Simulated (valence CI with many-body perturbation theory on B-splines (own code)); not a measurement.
Values are calculated unless marked as measured or tabulated.
# Hyperfine factors and g values of Hs77+

Level of theory: valence CI with perturbative core correlation (CI+MBPT): three valence electrons over a frozen Dirac-Fock core [Ar] 3d10, a basis of 11 s, 11 p, 9 d, 7 f, 5 g, 2 h, 1 i functions for each j, with the one-electron correlation potential Σ1, the two-electron term Σ2, the three-electron term Σ3, Breit, model QED; selected CI, second order for the rest (own B-spline code, finite nucleus).

No measured spectrum was set against this ion. As an estimate, large intervals hold to a few tenths of a per cent, small ones and those within an open d or f shell to about a per cent.

A/g_I is the dipole constant over the nuclear g factor μ/I (μ in nuclear magnetons, uniformly magnetised nucleus), B/Q the quadrupole constant per barn. Both hold the static response of the core; the bare values leave it out. Large factors of s and p1/2 electrons are usually good to 5 to 10 %; those of open d and f shells near neutrality can be off by tens of per cent, and small factors of p3/2, d and f electrons come from cancelling terms and can be off by a factor of two or in sign, in half-filled shells by more. B is blank for J = 1/2, where it vanishes, and for nearly pure S terms. Energies count from the lowest level.

Levels are named by their leading jj configuration (3d3/2^4 stands for four electrons in 3d with j = 3/2), which in mixed levels can hold well under half, so a name can repeat and another be missing. Letters in brackets count levels of one name in rising energy.

```
                     Level  E (eV)      g  A/g_I (MHz)  A/g_I bare  B/Q (MHz/b)  B/Q bare
        (4s^2 4p1/2) J=1/2     0.0  0.646      6710000     6550000                       
        (4s 4p1/2^2) J=1/2   199.2  2.027     1.63e+07    1.59e+07                       
        (4s^2 4p3/2) J=3/2   777.6  1.320       268000      258000       629000    615000
(4s 4p1/2 4p3/2) J=3/2 [a]   951.5  1.612      3010000     2930000       517000    506000
    (4s 4p1/2 4p3/2) J=5/2   967.0  1.324      4750000     4630000       566000    554000
(4s 4p1/2 4p3/2) J=3/2 [b]   985.8  1.015       573000      557000       286000    280000
    (4s 4p1/2 4p3/2) J=1/2   988.9  1.302     -7190000    -7020000                       
        (4s^2 4d3/2) J=3/2  1069.9  0.797       101000      103000       123000    122000
     (4p1/2^2 4p3/2) J=3/2  1184.0  1.305       342000      329000       591000    578000
        (4s^2 4d5/2) J=5/2  1211.2  1.189        75300       75500       113000    111000
(4s 4p1/2 4d3/2) J=3/2 [a]  1228.7  0.514     -1190000    -1160000       115000    114000
    (4s 4p1/2 4d3/2) J=5/2  1243.8  1.008      4660000     4550000        87500     87100
    (4s 4p1/2 4d3/2) J=1/2  1266.0  0.423     -7430000    -7240000                       
(4s 4p1/2 4d3/2) J=3/2 [b]  1270.9  1.232      4340000     4240000        78600     77400
(4s 4p1/2 4d5/2) J=5/2 [a]  1386.8  1.351      1380000     1350000       108000    106000
    (4s 4p1/2 4d5/2) J=7/2  1399.3  1.227      3290000     3210000        60300     59200
(4s 4p1/2 4d5/2) J=5/2 [b]  1409.0  1.032        59100       61200       109000    107000
    (4s 4p1/2 4d5/2) J=3/2  1411.5  1.119     -4430000    -4320000        57800     56700
     (4p1/2^2 4d3/2) J=3/2  1455.9  0.781       137000      134000       119000    117000
        (4s^2 4f5/2) J=5/2  1503.2  0.846        22200       26000        38100     34300
        (4s^2 4f7/2) J=7/2  1550.1  1.133        47800       48800        40800     34300
     (4p1/2^2 4d5/2) J=5/2  1612.0  1.185        -8330       -3020        94600     92600
(4s 4p1/2 4f5/2) J=5/2 [a]  1676.5  0.699      -886000     -861000        34800     31100
    (4s 4p1/2 4f5/2) J=7/2  1689.6  0.988      3270000     3190000        -4870     -7730
(4s 4p1/2 4f5/2) J=5/2 [b]  1696.9  1.062      2200000     2150000        54700     51400
    (4s 4p1/2 4f5/2) J=3/2  1697.8  0.652     -4540000    -4420000         2740      1010
(4s 4p1/2 4f7/2) J=7/2 [a]  1726.7  1.220       693000      679000        31500     25100
        (4s 4p3/2^2) J=5/2  1737.9  1.438      3400000     3320000        71000     69500
    (4s 4p1/2 4f7/2) J=9/2  1739.9  1.176      2570000     2510000       -18300    -23500
(4s 4p1/2 4f7/2) J=7/2 [b]  1744.0  1.050       107000      108000        69300     62900
    (4s 4p1/2 4f7/2) J=5/2  1746.8  1.068     -3080000    -3000000         7510      3120
        (4s 4p3/2^2) J=1/2  1765.7  1.960     1.63e+07    1.59e+07                       
        (4s 4p3/2^2) J=3/2  1771.0  1.186     -2940000    -2870000       -52100    -51100
     (4p1/2^2 4f5/2) J=5/2  1900.7  0.846        46000       46500        13300      9910
     (4p1/2^2 4f7/2) J=7/2  1951.5  1.132        12600       17000         9150      3180
     (4p1/2 4p3/2^2) J=3/2  1953.5  1.447      -945000     -928000        15500     15100
     (4p1/2 4p3/2^2) J=5/2  1956.0  1.178      1650000     1600000        15600     15300
     (4p1/2 4p3/2^2) J=1/2  1969.6  0.653      6780000     6610000                       
(4s 4p3/2 4d3/2) J=3/2 [a]  2021.2  1.265      1590000     1550000         2720      1810
(4s 4p3/2 4d3/2) J=1/2 [a]  2021.7  2.192      7450000     7260000
```

The run behind this needed 1.9 min of wall time on one thread of Arm Neoverse V1. The host was shared, so the time is rough.
